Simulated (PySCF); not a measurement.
Isomers of C3H8Si. Gas-phase values, no solvent. One relaxed conformer stands for each flexible species; it need not be the lowest. Strings in code marks are SMILES.

The brightest of the four lowest singlets (TDA) from two functionals at the same geometries (PBE0-D3(BJ)/def2-TZVP), both in PySCF: PBE-D3(BJ)/def2-TZVP and PBE0-D3(BJ)/def2-TZVP. Excitations are Tamm–Dancoff values on a coarser integration grid. The basis has no diffuse functions, so Rydberg states are missing or too high.

| species | PBE-D3(BJ)/def2-TZVP (eV) | PBE0-D3(BJ)/def2-TZVP (eV) |
|---|---|---|
| `C/C=[SiH]/C` | 5.33 | 5.39 |
| `C/C=[SiH]\C` | 5.39 | 5.44 |
| `CCC=[SiH2]` (C–C–C–Si torsion 119°) | 5.20 | 5.26 |
| `C=[Si](C)C` | 5.81 | 5.87 |
| `C=[SiH]CC` (C–Si–C–C torsion 0°) | 5.67 | 5.70 |
| `[SiH]1(C)CC1` | 6.33 | 6.74 |
| `C/C=C/[SiH3]` | 6.86 | 7.33 |
| `C/C=C\[SiH3]` | 6.55 | 6.94 |
| `C[SiH2]C=C` (C–C–Si–C torsion 120°) | 6.51 | 7.29 |
| `C=CC[SiH3]` (C–C–C–Si torsion 106°) | 6.70 | 7.11 |

Over these rows, drawn at random from the members with no instability flagged (it was tested for open shells, ions and some series alone), PBE minus PBE0-D3(BJ): mean -0.27 eV, from -0.78 eV to -0.02 eV.
